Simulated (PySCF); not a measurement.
# How methods differ on the ionisation energy of No⁶⁹⁺

No⁶⁹⁺ [Ar] 3d10 4s2 4p3 (4S) → No⁷⁰⁺ [Ar] 3d10 4s2 4p2 (3P), as a difference of total energies. Calculation: PySCF 2.14, in an even-tempered Gaussian basis (17 s from 12 bohr⁻², ratio 2.5; 14 p from 16 bohr⁻², ratio 2.5; 7 d from 29 bohr⁻², ratio 2.5; 4 f from 75 bohr⁻², ratio 2.7; 4 g from 110 bohr⁻², ratio 2.7); the spin-free X2C one-electron Hamiltonian (Gaussian nucleus). Correlated levels: outer shells: [Ne] frozen; virtual orbitals above 40 to 60 times the deepest correlated orbital energy dropped. The calculations carry no spin-orbit coupling.

| method | ionisation energy (eV) |
| --- | --- |
| UHF | 5277.7 |
| LDA | 5278.6 |
| PBE | 5278.1 |
| PBE0 | 5278.4 |
| r2SCAN | 5279.5 |
| M06-L | 5277.4 |
| BHandHLYP | 5278.9 |
| MP2 (outer shells) | 5279.0 |
| SCS-MP2 (outer shells) | 5278.6 |

Spin-orbit coupling is strong in these open shells (close to jj coupling). The scalar numbers leave it out and a first-order estimate fails, so it can dominate the gap to the real levels.

Breit and QED terms and the two-electron picture change are absent.

For comparison: 5110 ± 50 eV (theoretical estimate listed by NIST; NIST Atomic Spectra Database, ionization energies).
